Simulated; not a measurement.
## Nudged elastic band run: C$_{2}$H$_{11}$GeN

Input file:

```yaml
crystal:
  periodic: [false, false, false]
  atoms:
    - { symbol: Ge, position_ang: [-0.888073, -0.453298, -2.013484] }
    - { symbol: H, position_ang: [0.582263, -0.829707, -2.258518] }
    - { symbol: H, position_ang: [-1.693979, -0.775146, -3.281473] }
    - { symbol: H, position_ang: [-0.966666, 1.060654, -1.75658] }
    - { symbol: C, position_ang: [-1.601605, -1.44178, -0.476722] }
    - { symbol: H, position_ang: [1.940633, 0.023414, 0.461792] }
    - { symbol: "N", position_ang: [1.920225, 0.986109, 0.744139] }
    - { symbol: C, position_ang: [1.237882, 1.162872, 2.006448] }
    - { symbol: H, position_ang: [-1.027462, -1.218545, 0.423416] }
    - { symbol: H, position_ang: [-1.55327, -2.516392, -0.658268] }
    - { symbol: H, position_ang: [-2.642608, -1.170032, -0.296426] }
    - { symbol: H, position_ang: [1.482073, 1.507634, 0.007213] }
    - { symbol: H, position_ang: [0.185206, 0.850715, 2.014895] }
    - { symbol: H, position_ang: [1.754555, 0.599768, 2.785488] }
    - { symbol: H, position_ang: [1.270726, 2.213836, 2.29818] }
basis:
  gaussian: { orbitals: def2-SVP }
hamiltonian:
  xc: hf
neb:
  order_check: false
  images: 7
  f_tol: 0.03
  max_iterations: 60
  final_atoms:
    - { symbol: Ge, position_ang: [-1.05653199, 0.40421331, -0.8361317] }
    - { symbol: H, position_ang: [3.25817621, -1.46733515, -0.8238771] }
    - { symbol: H, position_ang: [-0.85298916, 0.43516051, -2.35877393] }
    - { symbol: H, position_ang: [-2.15319237, 1.43030153, -0.46700738] }
    - { symbol: C, position_ang: [-1.59833223, -1.37084739, -0.21782163] }
    - { symbol: H, position_ang: [2.66496878, -1.03148248, -0.68803253] }
    - { symbol: "N", position_ang: [0.56774378, 0.84839521, -0.10319827] }
    - { symbol: C, position_ang: [0.75045265, 1.07395053, 1.3141054] }
    - { symbol: H, position_ang: [-1.7367645, -1.38248419, 0.86482358] }
    - { symbol: H, position_ang: [-0.83836384, -2.10974284, -0.47659591] }
    - { symbol: H, position_ang: [-2.54293418, -1.66293684, -0.68109877] }
    - { symbol: H, position_ang: [1.11577128, 1.47596512, -0.66050161] }
    - { symbol: H, position_ang: [0.34419781, 2.02893445, 1.67182693] }
    - { symbol: H, position_ang: [0.26661219, 0.28114922, 1.88765472] }
    - { symbol: H, position_ang: [1.81108558, 1.04686102, 1.57472821] }
  initial_path:
    images:
      - { positions_ang: [[-0.888073, -0.453298, -2.013484], [0.582263, -0.829707, -2.258518], [-1.693979, -0.775146, -3.281473], [-0.966666, 1.060654, -1.75658], [-1.601605, -1.44178, -0.476722], [1.940633, 0.023414, 0.461792], [1.920225, 0.986109, 0.744139], [1.237882, 1.162872, 2.006448], [-1.027462, -1.218545, 0.423416], [-1.55327, -2.516392, -0.658268], [-2.642608, -1.170032, -0.296426], [1.482073, 1.507634, 0.007213], [0.185206, 0.850715, 2.014895], [1.754555, 0.599768, 2.785488], [1.270726, 2.213836, 2.29818]] }
      - { positions_ang: [[-0.81331825, -0.33177975, -1.79714865], [0.72559486, -0.85444267, -2.01463744], [-1.41132776, -0.57401926, -3.12860814], [-1.09420957, 1.11226926, -1.5338975], [-1.56577975, -1.45211778, -0.41501224], [1.83263798, -0.07223863, 0.20485327], [1.71806199, 0.92478103, 0.58489777], [1.16643251, 1.13703766, 1.88307646], [-1.17994574, -1.21938016, 0.52018337], [-1.37857638, -2.48331393, -0.55954927], [-2.58607639, -1.29975911, -0.39615175], [1.49527893, 1.51589461, -0.08427961], [0.20777752, 1.11450348, 1.92757713], [1.4508514, 0.49689006, 2.59366693], [1.43249867, 1.98577719, 2.21512967]] }
      - { positions_ang: [[-0.73856351, -0.21026149, -1.5808133], [0.86892672, -0.87917835, -1.77075688], [-1.12867653, -0.37289253, -2.97574329], [-1.22175314, 1.16388452, -1.311215], [-1.52995451, -1.46245555, -0.35330248], [1.72464295, -0.16789125, -0.05208547], [1.51589898, 0.86345307, 0.42565655], [1.09498302, 1.11120331, 1.75970491], [-1.33242948, -1.22021532, 0.61695074], [-1.20388277, -2.45023586, -0.46083053], [-2.52954479, -1.42948622, -0.49587749], [1.50848485, 1.52415522, -0.17577222], [0.23034904, 1.37829195, 1.84025925], [1.14714781, 0.39401212, 2.40184586], [1.59427134, 1.75771839, 2.13207935]] }
      - { positions_ang: [[-0.66380876, -0.08874324, -1.36447795], [1.01225858, -0.90391402, -1.52687633], [-0.84602529, -0.17176579, -2.82287843], [-1.34929671, 1.21549977, -1.0885325], [-1.49412926, -1.47279333, -0.29159273], [1.61664793, -0.26354388, -0.3090242], [1.31373598, 0.8021251, 0.26641532], [1.02353352, 1.08536897, 1.63633337], [-1.48491321, -1.22105047, 0.71371812], [-1.02918915, -2.4171578, -0.3621118], [-2.47301318, -1.55921333, -0.59560324], [1.52169078, 1.53241584, -0.26726483], [0.25292056, 1.64208043, 1.75294138], [0.84344421, 0.29113418, 2.2100248], [1.75604401, 1.52965958, 2.04902902]] }
      - { positions_ang: [[-0.58905402, 0.03277502, -1.1481426], [1.15559044, -0.9286497, -1.28299577], [-0.56337405, 0.02936095, -2.67001357], [-1.47684028, 1.26711503, -0.86584999], [-1.45830401, -1.48313111, -0.22988297], [1.5086529, -0.35919651, -0.56596294], [1.11157297, 0.74079713, 0.10717409], [0.95208403, 1.05953462, 1.51296182], [-1.63739695, -1.22188563, 0.81048549], [-0.85449553, -2.38407973, -0.26339307], [-2.41648157, -1.68894044, -0.69532898], [1.5348967, 1.54067645, -0.35875744], [0.27549208, 1.9058689, 1.66562351], [0.53974062, 0.18825624, 2.01820373], [1.91781669, 1.30160077, 1.96597869]] }
      - { positions_ang: [[-0.70592351, 0.12563459, -1.07013987], [1.68123688, -1.06332106, -1.1682161], [-0.63577783, 0.13081084, -2.59220366], [-1.6459283, 1.30791166, -0.76613934], [-1.49331107, -1.45506018, -0.22686764], [1.79773187, -0.527268, -0.59648033], [0.97561567, 0.76769665, 0.054581], [0.90167618, 1.0631386, 1.46324771], [-1.66223884, -1.26203527, 0.82407001], [-0.85046261, -2.31549551, -0.31669378], [-2.44809472, -1.68243954, -0.69177143], [1.43011535, 1.52449861, -0.43419348], [0.29266851, 1.93663529, 1.66717436], [0.47145851, 0.21147948, 1.98556647], [1.89113391, 1.23791583, 1.86816607]] }
      - { positions_ang: [[-0.822793, 0.21849417, -0.99213715], [2.20688333, -1.19799243, -1.05343644], [-0.70818161, 0.23226073, -2.51439375], [-1.81501632, 1.34870828, -0.66642869], [-1.52831812, -1.42698925, -0.2238523], [2.08681084, -0.6953395, -0.62699773], [0.83965837, 0.79459617, 0.00198791], [0.85126834, 1.06674258, 1.41353361], [-1.68708073, -1.30218491, 0.83765454], [-0.84642969, -2.24691128, -0.36999449], [-2.47970787, -1.67593864, -0.68821388], [1.32533399, 1.50832078, -0.50962953], [0.30984494, 1.96740168, 1.66872522], [0.4031764, 0.23470273, 1.95292922], [1.86445113, 1.1742309, 1.77035345]] }
      - { positions_ang: [[-0.9396625, 0.31135374, -0.91413442], [2.73252977, -1.33266379, -0.93865677], [-0.78058538, 0.33371062, -2.43658384], [-1.98410434, 1.38950491, -0.56671803], [-1.56332518, -1.39891832, -0.22083697], [2.37588981, -0.86341099, -0.65751513], [0.70370108, 0.82149569, -0.05060518], [0.80086049, 1.07034655, 1.3638195], [-1.71192262, -1.34233455, 0.85123906], [-0.84239676, -2.17832706, -0.4232952], [-2.51132103, -1.66943774, -0.68465633], [1.22055264, 1.49214295, -0.58506557], [0.32702137, 1.99816807, 1.67027607], [0.33489429, 0.25792598, 1.92029197], [1.83776835, 1.11054596, 1.67254083]] }
      - { positions_ang: [[-1.05653199, 0.40421331, -0.8361317], [3.25817621, -1.46733515, -0.8238771], [-0.85298916, 0.43516051, -2.35877393], [-2.15319237, 1.43030153, -0.46700738], [-1.59833223, -1.37084739, -0.21782163], [2.66496878, -1.03148248, -0.68803253], [0.56774378, 0.84839521, -0.10319827], [0.75045265, 1.07395053, 1.3141054], [-1.7367645, -1.38248419, 0.86482358], [-0.83836384, -2.10974284, -0.47659591], [-2.54293418, -1.66293684, -0.68109877], [1.11577128, 1.47596512, -0.66050161], [0.34419781, 2.02893445, 1.67182693], [0.26661219, 0.28114922, 1.88765472], [1.81108558, 1.04686102, 1.57472821]] }
```

Run as:

```bash
$ dft run input.yaml --threads 2 --pin off --max-ram 3072MiB --backend cpu --events-out ev --progress --plain --runs-dir out
```

Output, in part (warnings, iteration lines, the closing report on the highest movable image, with atoms numbered from 0):

```
NEB end point (image 0): max|allowed force component| = 1.299e-2 eV/Å (the criterion of neb.relax_end_points is 1.000e-2)
NEB end point (image 8): max|allowed force component| = 1.896e-2 eV/Å (the criterion of neb.relax_end_points is 1.000e-2)
NEB iter   1: max|band force component| = 1.102e1 eV/Å  barrier→ = 4.7272 eV  barrier← = 4.3204 eV  Δτ_max = 0.2000 Å  (306 SCF iters)
NEB iter   2: max|band force component| = 2.642e0 eV/Å  barrier→ = 3.2497 eV  barrier← = 2.8429 eV  Δτ_max = 0.1998 Å  (216 SCF iters)
NEB iter   3: max|band force component| = 1.844e0 eV/Å  barrier→ = 3.2323 eV  barrier← = 2.8255 eV  Δτ_max = 0.2000 Å  (219 SCF iters)
NEB iter   4: max|band force component| = 1.334e0 eV/Å  barrier→ = 2.9905 eV  barrier← = 2.5837 eV  Δτ_max = 0.1916 Å  (219 SCF iters)
NEB iter   5: max|band force component| = 4.352e0 eV/Å  barrier→ = 2.8241 eV  barrier← = 2.4174 eV  Δτ_max = 0.0998 Å  (214 SCF iters)
NEB iter   6: max|band force component| = 1.565e0 eV/Å  barrier→ = 2.4513 eV  barrier← = 2.0446 eV  Δτ_max = 0.1940 Å  (203 SCF iters)
NEB iter   7: max|band force component| = 8.816e-1 eV/Å  barrier→ = 2.2321 eV  barrier← = 1.8253 eV  Δτ_max = 0.2000 Å  (206 SCF iters)
NEB iter   8: max|band force component| = 2.031e0 eV/Å  barrier→ = 2.2279 eV  barrier← = 1.8212 eV  Δτ_max = 0.0988 Å  (208 SCF iters)
NEB iter   9: max|band force component| = 7.217e-1 eV/Å  barrier→ = 1.9713 eV  barrier← = 1.5645 eV  Δτ_max = 0.1969 Å  (208 SCF iters)
NEB iter  10: max|band force component| = 2.800e0 eV/Å  barrier→ = 2.0799 eV  barrier← = 1.6732 eV  Δτ_max = 0.0989 Å  (210 SCF iters)
NEB iter  11: max|band force component| = 7.833e-1 eV/Å  barrier→ = 1.8012 eV  barrier← = 1.3944 eV  CI = image 4  Δτ_max = 0.2000 Å  (203 SCF iters)
NEB iter  12: max|band force component| = 2.418e0 eV/Å  barrier→ = 2.3807 eV  barrier← = 1.9739 eV  CI = image 4  Δτ_max = 0.1002 Å  (207 SCF iters)
NEB iter  13: max|band force component| = 2.371e0 eV/Å  barrier→ = 2.4932 eV  barrier← = 2.0865 eV  CI = image 4  Δτ_max = 0.2000 Å  (202 SCF iters)
NEB iter  14: max|band force component| = 2.769e0 eV/Å  barrier→ = 3.0238 eV  barrier← = 2.6170 eV  CI = image 4  Δτ_max = 0.2000 Å  (215 SCF iters)
NEB iter  15: max|band force component| = 2.320e0 eV/Å  barrier→ = 3.1778 eV  barrier← = 2.7711 eV  CI = image 4  Δτ_max = 0.2000 Å  (210 SCF iters)
NEB iter  16: max|band force component| = 1.284e0 eV/Å  barrier→ = 2.9414 eV  barrier← = 2.5346 eV  CI = image 4  Δτ_max = 0.2000 Å  (210 SCF iters)
NEB iter  17: max|band force component| = 7.678e-1 eV/Å  barrier→ = 2.8624 eV  barrier← = 2.4556 eV  CI = image 4  Δτ_max = 0.2000 Å  (199 SCF iters)
NEB iter  18: max|band force component| = 5.055e-1 eV/Å  barrier→ = 2.7806 eV  barrier← = 2.3739 eV  CI = image 4  Δτ_max = 0.1060 Å  (203 SCF iters)
NEB iter  19: max|band force component| = 4.428e-1 eV/Å  barrier→ = 2.7578 eV  barrier← = 2.3510 eV  CI = image 4  Δτ_max = 0.1433 Å  (204 SCF iters)
NEB iter  20: max|band force component| = 4.926e-1 eV/Å  barrier→ = 2.7083 eV  barrier← = 2.3015 eV  CI = image 4  Δτ_max = 0.0722 Å  (207 SCF iters)
NEB iter  21: max|band force component| = 4.432e-1 eV/Å  barrier→ = 2.6920 eV  barrier← = 2.2852 eV  CI = image 4  Δτ_max = 0.0628 Å  (198 SCF iters)
NEB iter  22: max|band force component| = 2.013e-1 eV/Å  barrier→ = 2.6909 eV  barrier← = 2.2841 eV  CI = image 4  Δτ_max = 0.0442 Å  (212 SCF iters)
NEB iter  23: max|band force component| = 1.465e-1 eV/Å  barrier→ = 2.6895 eV  barrier← = 2.2827 eV  CI = image 4  Δτ_max = 0.0493 Å  (191 SCF iters)
NEB iter  24: max|band force component| = 8.442e-2 eV/Å  barrier→ = 2.6881 eV  barrier← = 2.2814 eV  CI = image 4  Δτ_max = 0.0167 Å  (184 SCF iters)
NEB iter  25: max|band force component| = 4.140e-2 eV/Å  barrier→ = 2.6877 eV  barrier← = 2.2810 eV  CI = image 4  Δτ_max = 0.0136 Å  (169 SCF iters)
NEB iter  26: max|band force component| = 3.316e-2 eV/Å  barrier→ = 2.6874 eV  barrier← = 2.2807 eV  CI = image 4  Δτ_max = 0.0199 Å  (172 SCF iters)
NEB iter  27: max|band force component| = 4.685e-2 eV/Å  barrier→ = 2.6876 eV  barrier← = 2.2809 eV  CI = image 4  Δτ_max = 0.0100 Å  (177 SCF iters)
NEB iter  28: max|band force component| = 4.966e-2 eV/Å  barrier→ = 2.6873 eV  barrier← = 2.2806 eV  CI = image 4  Δτ_max = 0.0050 Å  (169 SCF iters)
NEB iter  29: max|band force component| = 3.097e-2 eV/Å  barrier→ = 2.6872 eV  barrier← = 2.2805 eV  CI = image 4  Δτ_max = 0.0100 Å  (163 SCF iters)
NEB iter  30: max|band force component| = 1.652e-2 eV/Å  barrier→ = 2.6871 eV  barrier← = 2.2804 eV  CI = image 4  Δτ_max = 0.0000 Å  (414 SCF iters)
Total energy: -60177.33184698 eV, -2211.4761557161 hartree
Atom 0 at    -0.585859     0.080706    -1.041783 Å, force    -0.000009     0.000785     0.001548 eV/Å
Atom 1 at     1.382774    -1.306758    -0.967958 Å, force     0.004151     0.005933     0.002586 eV/Å
Atom 2 at    -0.274027     0.074730    -2.529137 Å, force     0.000135    -0.000957     0.000565 eV/Å
Atom 3 at    -1.509693     1.315610    -0.796842 Å, force     0.002069    -0.000883     0.000506 eV/Å
Atom 4 at    -1.469651    -1.443877    -0.214952 Å, force    -0.002459     0.001921     0.000550 eV/Å
Atom 5 at     1.512593    -0.124448    -0.347986 Å, force    -0.013953     0.001301     0.007634 eV/Å
Atom 6 at     0.977401     0.793474    -0.059650 Å, force     0.009799    -0.009724    -0.016300 eV/Å
Atom 7 at     0.892771     1.016847     1.382837 Å, force     0.003416    -0.004095    -0.008320 eV/Å
Atom 8 at    -1.310928    -1.433575     0.863962 Å, force     0.000195     0.000459     0.000010 eV/Å
Atom 9 at    -1.064317    -2.369896    -0.613018 Å, force     0.000641     0.000507    -0.000295 eV/Å
Atom 10 at    -2.543673    -1.383075    -0.401980 Å, force     0.000185    -0.000746     0.000167 eV/Å
Atom 11 at     1.367517     1.591033    -0.538894 Å, force    -0.002642     0.004166     0.005960 eV/Å
Atom 12 at     0.114731     1.739718     1.625882 Å, force    -0.001664     0.000533     0.002045 eV/Å
Atom 13 at     0.664703     0.071712     1.872198 Å, force     0.000823    -0.000415     0.001092 eV/Å
Atom 14 at     1.845557     1.377901     1.767421 Å, force    -0.000685     0.001214     0.002252 eV/Å
Dipole moment:    -0.256291     0.821064     0.507147 e Å
```

The run converged. Neighbouring images differ by up to 1.9 eV, so the band resolves the path poorly. A vibrational analysis at the climbing image gives one clearly imaginary mode, 740i cm⁻¹: a first-order saddle point. The orbitals stay closed-shell, which can raise the energy where a bond breaks towards radicals; this wasn't checked here.

Final band (atoms are numbered from 1 in the order of the input):

```tsv
image	path coordinate (Å)	energy (eV)	Ge1–H2 (Å)	H6–N7 (Å)	Ge1–N7 (Å)
0	0.00	0.00	1.54	1.00	4.19
1	1.33	0.01	1.54	1.00	4.12
2	2.67	0.18	1.54	1.00	3.58
3	4.00	1.12	1.59	1.00	2.52
4	5.34	2.69	2.41	1.10	1.98
5	6.26	0.83	2.92	1.98	1.85
6	7.17	0.47	3.67	2.52	1.84
7	8.09	0.41	4.28	2.83	1.84
8	9.01	0.41	4.70	2.88	1.84
```

Run time: 16 min on 2 threads of Intel(R) Xeon(R) Platinum 8259CL CPU @ 2.50GHz (Skylake/Cascade Lake), with other jobs on the host, peak memory 0.34 GiB.
